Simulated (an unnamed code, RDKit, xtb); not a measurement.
Species: N₂O₂, charge 0, multiplicity 1. SMILES: N#[O+].[N-]=O. The structure is the cis dimer of nitric oxide, (NO)₂, with two equivalent neutral NO units joined by a long N–N contact; the charges and bond orders in the SMILES are only formal.

Atoms: N1, N2, O3, O4. Bonds: N1-O3, N2-O4.

Optimised bond lengths (Å) and angles (degrees) at several levels: GFN-FF with xtb; UFF with RDKit; wB97X-V/def2-TZVP (restricted singlet) with the unnamed code. All start from the C2v B3LYP-D3(BJ)/def2-TZVP geometry. UFF takes the SMILES literally and gives two unequal N–O bonds, of which N1-O3 is the longer. GFN-FF and wB97X-V keep the two equal, but GFN-FF opens the O–N–N angles far towards linear.

| coordinate | GFN-FF | UFF | wB97X-V/def2-TZVP |
|---|---|---|---|
| N1-O3 | 1.115 | 1.193 | 1.148 |
